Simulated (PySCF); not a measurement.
Work out the structure from these simulated measurements.

Formula: C5H5FP2.

* UV, strongest line: among the 8 lowest singlet transitions: S6 at 5.46 eV (227 nm, f = 0.338) [TDDFT CAM-B3LYP/def2-SVPD]
* Triplet: lowest triplet excitation (Tamm–Dancoff): 2.86 eV [TDA CAM-B3LYP/def2-SVPD]
* UV, first state: lowest singlet excitation: 4.11 eV (302 nm, f = 0.009) [TDDFT CAM-B3LYP/def2-SVPD]
* Rotational structure: rotational constants A, B, C: 2.454, 1.223, 0.820 GHz [GFN2-xTB]
* Dipole: 3.54 D [CAM-B3LYP/def2-SVPD]
* 13C NMR: chemical shifts (computed TMS as zero) by class: 252.3 (1 C), 164.7 (2 C), 145.9 (1 C), 30.5 (1 C) ppm [GIAO PBE0/pcSseg-1]
* NMR, other nuclei: isotropic shieldings of nuclei other than C and H, by class: 225 (1 F), 103 (2 P) ppm [GIAO PBE0/pcSseg-1]

The electronic properties come from PySCF, for the isolated species, density fitting. Levels stand in brackets. Geometry: GFN2-xTB; no solvent, vibrations or thermal averaging. NMR values are class means; diastereotopic atoms form classes of their own.

**Question.** Propose a structure and show how it fits.

**Answer.** Numbering: `[CH3:1][c:2]1[cH:3][p:4][c:5]([F:6])[p:7][cH:8]1`. 5 carbons fall into 4 classes; from least to most shielded: aromatic C–F carbon [C5] (252.3 ppm), aromatic CH carbon [C3/C8] (164.7 ppm, 2 C), substituted aromatic carbon [C2] (145.9 ppm), benzylic-type carbon [C1] (30.5 ppm). The other shieldings belong to: 225 ppm, aryl fluorine [F6]; 103 ppm, phosphorus bonded to 2 C [P4/P7]. By its constants the optimised geometry is an asymmetric top. Structure: `Cc1cpc(F)pc1`. Computed isomers that give other values at the same levels: `Cc1cpcc(F)p1` (13C chemical shifts (computed TMS as zero) by class: 209.8 (1 C), 188.2 (1 C), 162.4 (1 C), 146.6 (1 C), 30.3 (1 C) ppm); `Cc1ccpc(F)p1` (13C chemical shifts (computed TMS as zero) by class: 255.9 (1 C), 182.3 (1 C), 164.1 (1 C), 138.6 (1 C), 29.6 (1 C) ppm); `Cc1cpc(F)cp1` (13C chemical shifts (computed TMS as zero) by class: 206.7 (1 C), 177.9 (1 C), 170.9 (1 C), 151.6 (1 C), 28.8 (1 C) ppm). The assignments are read from this structure; whether some other isomer fits the data as well wasn't checked.

Wall times with 13 atoms in the input: PBE0/pcSseg-1 NMR shielding (4 runs), 21 to 71 s each; TDDFT CAM-B3LYP/def2-SVPD, 1.7 min. They ran on one thread of Arm Neoverse V1 or Arm Neoverse V2 (where recorded). The times give a sense of scale, and aren't a controlled comparison. Some hosts were shared, so the times are rough.
